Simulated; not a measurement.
Input (CCSD(T)/aug-cc-pV(D+d)Z): A basis named .json is the Basis Set Exchange file of that set.

Input:
```yaml
crystal:
  periodic: [false, false, false]
  atoms:
    - {symbol: Si, position_ang: [-0.00674366, -0.19492723, 0.00764285]}
    - {symbol: Cl, position_ang: [2.30743074, 0.06672930, 0.07200120]}
    - {symbol: Cl, position_ang: [-2.29751271, 0.21995399, -0.08324168]}
    - {symbol: H, position_ang: [-0.07602845, -1.02381537, 1.24471350]}
    - {symbol: H, position_ang: [0.00183316, -1.12081928, -1.16062514]}
basis:
  gaussian:
    orbitals: aug-cc-pV_D+d_Z.json
total_charge: -1
magnetization: {spin_polarized: true, initial_magnetization: 1}
correlation: {method: ccsd_t, electrons: outside_noble_gas}
output: {forces: true}
```

Output:

```
WARN dft: RAYON_NUM_THREADS=1 ignored (pool sized by the plan → 1); use --threads N
Functional definition: HF
integrals: 0.31 GiB planned
1114 factors; integrals over basis functions are off by at most 6.6e-4 eV
mean field: 0.65 GiB planned
mean field evaluation 1: about -32903.2044 eV, gradient 1.0e1 eV
mean field evaluation 2: about -32903.2060 eV, gradient 1.0e1 eV
mean field evaluation 4: about -32904.3784 eV, gradient 1.8e0 eV
mean field evaluation 8: about -32904.4496 eV, gradient 2.4e-1 eV
mean field evaluation 16: about -32903.2034 eV, gradient 1.0e1 eV
mean field evaluation 32: about -32901.0593 eV, gradient 1.3e0 eV
mean field evaluation 64: about -32900.9622 eV, gradient 2.0e-2 eV
mean field -32904.45136120 eV, -1209.2162840861 hartree, gradient 2.8e-6 eV, S^2 0.757132; 1 other end points of the search recorded, 0 dependent functions left out
determinant -32904.45136120 eV, -1209.2162840861 hartree, with singles and doubles -32916.88981055 eV, -1209.6733886684 hartree
determinant -32900.96223540 eV, -1209.0880610777 hartree, with singles and doubles -32913.58513529 eV, -1209.5519440925 hartree
15 core orbitals not correlated
reference -32904.45136120 eV, -1209.2162840861 hartree; 11, 10 occupied and 88, 89 virtual orbitals, 1114 factors
densities: 1.56 GiB planned
second order -11.26659792 eV of doubles, -0.00000000 eV of singles
coupled cluster: 1.01 GiB planned
cycle   1  -12.41981463 eV  change   -2.5e-1 eV  update   2.9e-2
cycle   2  -12.44373501 eV  change   -2.4e-2 eV  update   8.1e-3
cycle   3  -12.44866434 eV  change   -4.9e-3 eV  update   4.5e-3
cycle   4  -12.44983797 eV  change   -1.2e-3 eV  update   1.4e-3
cycle   5  -12.44986317 eV  change   -2.5e-5 eV  update   5.9e-4
cycle   6  -12.44996451 eV  change   -1.0e-4 eV  update   2.4e-4
cycle   7  -12.45000768 eV  change   -4.3e-5 eV  update   8.4e-5
cycle   8  -12.45001680 eV  change   -9.1e-6 eV  update   3.3e-5
cycle   9  -12.45001895 eV  change   -2.1e-6 eV  update   1.4e-5
cycle  10  -12.45002101 eV  change   -2.1e-6 eV  update   5.8e-6
cycle  11  -12.45002151 eV  change   -5.0e-7 eV  update   2.5e-6
perturbative correction -0.38914461 eV, -0.0143008006 hartree
the calculation of the forces begins
Total energy: -32917.29052732 eV, -1209.6881147381 hartree
Atom 0 at    -0.006744    -0.194927     0.007643 Å, force     0.001353     0.039119    -0.001534 eV/Å
Atom 1 at     2.307431     0.066729     0.072001 Å, force     0.115763    -0.014637     0.004338 eV/Å
Atom 2 at    -2.297513     0.219954    -0.083242 Å, force    -0.116508    -0.006908    -0.003493 eV/Å
Atom 3 at    -0.076028    -1.023815     1.244714 Å, force    -0.003181    -0.005203     0.089220 eV/Å
Atom 4 at     0.001833    -1.120819    -1.160625 Å, force     0.002573    -0.012371    -0.088531 eV/Å
Dipole moment:    -0.001750    -0.050585     0.001983 e Å
```
